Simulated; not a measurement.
A made-up structure of C₂H₅BO, singlet:

```csv
atom,x (Å),y (Å),z (Å)
B1,-0.2898,0.9243,-1.3063
C2,0.5301,0.0398,-0.3979
C3,-0.0459,-0.4311,0.7233
O4,0.5865,-1.2206,1.5968
H5,0.1542,1.3801,-2.3203
H6,-1.4240,1.1788,-1.0021
H7,1.5619,-0.2464,-0.5868
H8,0.0130,0.6769,-0.2248
H9,0.0042,-1.4464,2.3273
```

It is relaxed with PBE-D4/def2-SVP and then PBE0-D4/def2-TZVP. Atoms count as bonded within 1.22 times the sum of their covalent radii (H–H: 0.88 Å). The end point is not checked to be a true minimum.

**Question.** Does its bonding change? (A judgement: the text doesn't fix the answer.)

**Answer.** Computed: Yes. Formed: none; broken: B1–H8.

Where it ends: The first stage lowers the energy by 5.01 eV in 13 steps. It ends as C₂H₅BO ([BH2][CH2][C][OH]):
| atom | x (Å) | y (Å) | z (Å) |
| --- | --- | --- | --- |
| B1 | -0.4165 | 0.6739 | -1.3151 |
| C2 | 0.5792 | 0.4206 | -0.1414 |
| C3 | -0.0927 | -0.1686 | 1.0267 |
| O4 | 0.3893 | -1.3813 | 1.1963 |
| H5 | 0.0192 | 0.8009 | -2.4212 |
| H6 | -1.5834 | 0.8155 | -1.1116 |
| H7 | 1.5361 | -0.0230 | -0.4408 |
| H8 | 0.7331 | 1.4994 | 0.0751 |
| H9 | -0.0739 | -1.7821 | 1.9413 |

Labels in which every atom is bracketed show which atoms are joined, not bond orders.

For scale, one of the runs: PBE0-D4/def2-TZVP relaxation, 154 basis functions, launched by `dft run in.yaml --threads 2 --pin off --events-out ev --progress --plain --max-ram 4352MiB`. The run took about 35 s on 2 CPU threads of an Arm Neoverse V1 (shared host).
